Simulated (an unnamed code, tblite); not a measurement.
Ligand exchange: SnH(CH3)2(OH) + HOI → SnH(CH3)(OH)2 + CH3I

Species: SnH(CH3)2(OH), singlet; HOI (hypoiodous acid) `OI`, singlet; SnH(CH3)(OH)2, singlet; CH3I (methyl iodide) `CI`, singlet. The partners trade CH3 for OH: Sn–CH3 and I–OH bonds give way to Sn–OH and I–CH3.

Shapes, held fixed at every level: PBE0-D4/def2-TZVP. Flexible molecules stand in one conformer, not always the lowest. Programs: unnamed code, tblite 0.8.0. The zero-point and thermal change to 298 K, harmonic and unscaled (PBE0-D4/def2-TZVP), is +2.9 kJ/mol.

```
             level                    kind  ΔH(298 K) (kJ/mol)  less CCSD(T)/def2-TZVPP core time (sum over the molecules)
          GFN1-xTB          semi-empirical              -108.7                    +38.9                                  –
     HF/def2-TZVPP            Hartree–Fock              -166.3                    -18.7                                  –
 PBE-D4/def2-TZVPP                     GGA              -135.3                    +12.3                               24 s
PBE0-D4/def2-TZVPP           global hybrid              -143.4                     +4.2                               28 s
wB97M-V/def2-TZVPP  range-separated hybrid              -143.7                     +3.9                            1.8 min
wB97X-V/def2-TZVPP  range-separated hybrid              -145.2                     +2.4                               84 s
 B2PLYP/def2-TZVPP           double hybrid              -147.7                     -0.1                               55 s
  CCSD(T)/def2-SVP   coupled cluster or CI              -155.5                     -7.9                               68 s
CCSD(T)/def2-TZVPP   coupled cluster or CI              -147.6                      0.0                             31 min
```

The highest level, CCSD(T)/def2-TZVPP, gives ΔH(298 K) = -147.6 kJ/mol; the levels span -166.3 to -108.7. The column of differences is taken from that level and isn't an error. No measured value is set beside it here. For atoms past krypton def2 sets carry core potentials with scalar relativity. Outer-core shells of I, Sn are correlated in most correlated rows, in sets that cover them unevenly. Core time is wall time times threads, on shared x86 and Arm servers, and rough.

Run times: wall time, on various AMD EPYC, Arm Neoverse and Intel Xeon processors (where recorded). For example: PBE0-D4/def2-TZVPP single point in the unnamed code (4 runs), 0.45 to 3.4 s each on 4 threads; wB97M-V/def2-TZVPP single point in the unnamed code (4 runs), 1.6 to 14 s each on 4 threads; CCSD(T)/def2-TZVPP single point in the unnamed code (4 runs), 1.9 s to 4.9 min each on 4 threads. The times give a sense of scale, and aren't a controlled comparison. Some hosts were shared, and the unnamed code was a development build.
